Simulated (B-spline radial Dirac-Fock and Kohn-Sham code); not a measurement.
Form factor and incoherent scattering function of Fm

System: atomic fermium, [Rn] 5f13 7s1 (an excited configuration).

The run's input, task.json:

```json
{"items": [{
  "Z": 100,
  "q": 0,
  "cfg": [[1, 0, 2], [2, 0, 2], [2, 1, 6], [3, 0, 2], [3, 1, 6], [3, 2, 10], [4, 0, 2], [4, 1, 6], [4, 2, 10], [4, 3, 14], [5, 0, 2], [5, 1, 6], [5, 2, 10], [5, 3, 13], [6, 0, 2], [6, 1, 6], [7, 0, 1]],
  "A": 257,
  "rrms": 5.8852,
  "do": ["scatter"],
  "s": [0.0, 0.05, 0.1, 0.15, 0.2, 0.25, 0.3, 0.35, 0.4, 0.45, 0.5, 0.6, 0.7, 0.8, 0.9, 1.0, 1.1, 1.2, 1.4, 1.6, 1.8, 2.0, 2.5, 3.0, 3.5, 4.0, 5.0, 6.0],
  "pz": [0, 0.1, 0.2, 0.3, 0.4, 0.5, 0.6, 0.8, 1.0, 1.2, 1.4, 1.6, 1.8, 2.0, 2.5, 3.0, 4.0, 5.0, 7.0, 10.0, 15.0, 20.0, 30.0, 40.0, 60.0, 100.0],
  "hv_scatter": [1000, 5000, 10000, 20000, 50000, 100000, 200000, 500000]
}]}
```

Command: `python xray_run.py task.json out`

These are calculated numbers from a radial finite-basis atomic code; the model is Dirac-Fock densities. f₀ is the Fourier transform of the spherical electron density, S the Waller-Hartree incoherent function, and s = sin θ/λ.

```tsv
s (Å⁻¹)	f₀	S
0	100.000	0.000
0.05	98.569	1.837
0.1	95.145	5.271
0.15	90.761	8.905
0.2	85.886	12.254
0.25	80.885	15.212
0.3	76.048	17.936
0.35	71.544	20.539
0.4	67.437	23.039
0.45	63.727	25.424
0.5	60.382	27.693
0.6	54.615	31.936
0.7	49.818	35.842
0.8	45.761	39.429
0.9	42.281	42.732
1	39.252	45.804
1.1	36.574	48.666
1.2	34.163	51.309
1.4	29.914	55.863
1.6	26.229	59.518
1.8	23.046	62.553
2	20.381	65.222
2.5	15.874	71.040
3	13.445	75.943
3.5	11.769	79.863
4	10.238	82.862
5	7.567	87.032
6	5.881	89.887
```

f₀ starts at the number of electrons, 100, and has fallen to half at s ≈ 0.70 Å⁻¹. The sum of ⟨r²⟩ over the electrons is 83.85 bohr². It fixes the forward electron scattering factor, f_e(0) = (a₀/3)Σ⟨r²⟩ = 14.791 Å.
